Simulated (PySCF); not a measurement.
Consider 1,2-difluorobenzene, `Fc1ccccc1F` (C6H4F2). Non-hydrogen atoms are numbered in `[F:1][c:2]1[cH:3][cH:4][cH:5][cH:6][c:7]1[F:8]`. These are map numbers, not IUPAC locants.

Computed at ωB97X-D3(BJ)/ma-def2-TZVP // PBE0-D3(BJ)/def2-SVP with PySCF (density fitting, grid level 2). The prefix ma- adds one diffuse s and one diffuse p function on all atoms but H. Zero-point and thermal terms (298.15 K, 1 bar) come from unscaled PBE0-D3(BJ)/def2-SVP harmonic frequencies, with soft modes damped to free rotors in the entropy.

Problem. What are the vertical and the adiabatic ionisation energy for forming the radical cation?

Solution. 9.36 eV vertical and 9.14 eV adiabatic, the latter with zero-point energy.

Problem. What oxidation potential follows in DMF (IEF-PCM), given that Fc+/Fc comes at 4.54 V absolute with this functional and basis?

Solution. In the gas phase ΔG of oxidation is 9.111 eV, and solvation is -13.6 kJ/mol for the parent and -231.4 kJ/mol for the product, so the absolute potential is 6.85 V, or 2.31 V against Fc+/Fc. Fc+/Fc in DMF, 4.54 V, is ωB97X-D3(BJ)/ma-def2-TZVP on PBE0-D3(BJ)/def2-SVP structures with GFN2-xTB thermal terms. Benchmark calculations put it near 5.0 V in acetonitrile and DMSO, so it is about 0.5 V low, and the value against it can read up to that much too high. The solvent is electrostatics only, on gas-phase structures; the absolute scale refers to an electron at rest in vacuum.

Problem. How far is −ε(HOMO) from the vertical value by ΔSCF?

Solution. −ε(HOMO) = 9.51 eV, which is 0.14 eV above the ΔSCF value.

Differences come from unrounded values, so a last digit can differ from that of the printed terms.

The PySCF run behind this (12 atoms in its input) took 24 min on one thread of Arm Neoverse V2, with a peak memory of 1.6 GiB. The host was shared with other jobs, which can slow a run.
